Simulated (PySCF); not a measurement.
## Mo(C5H4Me)2Cl2: computed shieldings and shifts

Mo(C5H4Me)2Cl2, C12H14Cl2Mo, point group C1.

Bonds: Mo1-C2, Mo1-C4, Mo1-C5, Mo1-C6, Mo1-C7, Mo1-C15, Mo1-C17, Mo1-C18, Mo1-C19, Mo1-C20, Mo1-Cl28, Mo1-Cl29, C2-C3, C2-C4, C2-C7, C4-C5, C5-C6, C6-C7, C15-C16, C15-C17, C15-C20, C17-C18, C18-C19, C19-C20. C3 carries H8, H9, H10; C4 carries H11; C5 carries H12; C6 carries H13; C7 carries H14; C16 carries H21, H22, H23; C17 carries H24; C18 carries H25; C19 carries H26; C20 carries H27.

GIAO calculations in PySCF 2.14.0 with density-fitted response routines on the PBE0-D3(BJ)/def2-SVP structure: isolated species, scalar relativity only through the core potential, equivalent atoms averaged; basis pcSseg-1 (def2-TZVP on Mo).

Q: Give the isotropic shieldings (ppm) with B3LYP, PBE0.

A: 
| atoms | environment | B3LYP | PBE0 |
| --- | --- | --- | --- |
| Cl28/Cl29 | chlorine bonded to Mo | 1230 | 1269 |
| C2/C15 | carbon bonded to 3 C, Mo | 48.0 | 54.7 |
| C4/C7/C17/C20 | carbon bonded to 2 C, Mo, H | 70.7 | 77.0 |
| C5/C6/C18/C19 | carbon bonded to 2 C, Mo, H | 86.6 | 93.0 |
| C3/C16 | carbon bonded to C, 3 H | 161.2 | 166.5 |
| H11/H14/H24/H27 | hydrogen on a carbon bonded to 2 C, Mo | 26.64 | 26.45 |
| H12/H13/H25/H26 | hydrogen on a carbon bonded to 2 C, Mo | 27.34 | 27.19 |
| H8/H9/H10/H21/H22/H23 | hydrogen on a carbon bonded to C | 29.22 | 29.11 |
| HOMO–LUMO gap (eV) | – | 3.56 | 3.94 |

Q: And the chemical shifts, against references computed in the same way?

A: 
| atoms | nucleus, reference | B3LYP | PBE0 |
| --- | --- | --- | --- |
| Cl28/Cl29 | 35Cl, HCl | -300 | -325 |
| C2/C15 | 13C, TMS | 131.3 | 129.7 |
| C4/C7/C17/C20 | 13C, TMS | 108.5 | 107.4 |
| C5/C6/C18/C19 | 13C, TMS | 92.6 | 91.4 |
| C3/C16 | 13C, TMS | 18.1 | 17.9 |
| H11/H14/H24/H27 | 1H, TMS | 4.74 | 4.82 |
| H12/H13/H25/H26 | 1H, TMS | 4.04 | 4.08 |
| H8/H9/H10/H21/H22/H23 | 1H, TMS | 2.16 | 2.16 |

Q: Which part of the shielding of Cl28/Cl29 depends on the functional?

A: Diamagnetic: B3LYP 1153, PBE0 1152 ppm; paramagnetic: B3LYP 77, PBE0 117 ppm. The diamagnetic part, set mainly by inner electrons, hardly moves; the paramagnetic part goes with low-lying magnetically allowed excitations and carries the spread.

Mo is described by an effective core potential, so it has no shielding of its own here; spin–orbit effects on the atoms bonded to it, which can be large, are absent, and the values of these neighbours are rough. The averaged C atoms aren't alike in the static structure (σ from 37 to 59 ppm); the average presumes fast exchange among these sites.

Wall times with 29 atoms in the input: B3LYP/pcSseg-1 Mo:def2-TZVP NMR shielding, 70 s; PBE0/pcSseg-1 Mo:def2-TZVP NMR shielding, 97 s. They ran on 2 threads of AMD EPYC 9R45. Each time covers all that its run computed. The hosts were shared, so the times are rough.
